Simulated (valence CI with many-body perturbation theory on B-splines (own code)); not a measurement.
Sg75+: key properties

Level of theory: configuration interaction combined with many-body perturbation theory (CI+MBPT): three valence electrons over a frozen Dirac-Fock core [Ar] 3d10, a basis of 11 s, 11 p, 9 d, 7 f, 5 g, 2 h, 1 i functions for each j, with the one-electron correlation potential Σ1, the two-electron term Σ2, the three-electron term Σ3, Breit, model QED; selected CI, second order for the rest (own B-spline code, finite nucleus).

No measured spectrum was set against this ion. As an estimate, large intervals hold to a few tenths of a per cent, small ones and those within an open d or f shell to about a per cent.

Levels are named by their leading jj configuration (3d3/2^4 stands for four electrons in 3d with j = 3/2), which in mixed levels can hold well under half, so a name can repeat and another be missing.

Rates and lifetimes use the calculated energies. Strong lines usually hold to 10 to 20 %, long lifetimes can be off by a factor of two.

(1) What is the ground level?

(2) What is the ionisation energy?

(3) Among levels below 17855 × 10³ cm⁻¹, which E1 lines absorb most strongly from the ground level?

(4) Where does the other parity begin?

(5) Name the longest-lived excited levels whose lifetime is computed, and their main decay.

(6) How well does LS coupling describe the low levels?

(7) What are the static dipole polarisabilities of the lowest levels?

Results:

(1) (4s^2 4p1/2) J=1/2, composition 100 % 4s²4p ²P°, g = 0.647.

(2) 6570.7 eV; NIST lists 6570 ± 100 eV (theoretical).

(3) to (4s^2 4d3/2) J=3/2 at 1.263 nm, f = 1.18; to (4s 4p1/2 4p3/2) J=3/2 at 1.379 nm, f = 0.614; to (4s 4p1/2 4p3/2) J=1/2 at 1.374 nm, f = 0.534.

(4) At (4s 4p1/2^2) J=1/2, 1554.8 × 10³ cm⁻¹.

(5) (4s 4p3/2 4d5/2) J=9/2 at 15815 × 10³ cm⁻¹ lives 420 ps, mostly by M1 to (4s 4p1/2 4d5/2) J=7/2.

(6) Among the lowest 20 levels the leading LS term, summed over configurations, holds 64 % on average. For single configurations the figures are 64 % in LS and 98 % in jj coupling. Terms mix most in the J = 3/2 level at 9485.8 × 10³ cm⁻¹, where the leading one holds 33 %.

(7) (4s^2 4p1/2) J=1/2 0.00372 bohr³, of which the core gives 0.000352.

The calculation behind this needed 1.7 min on one thread of Arm Neoverse V2. The host was shared with other jobs, which can slow a run.
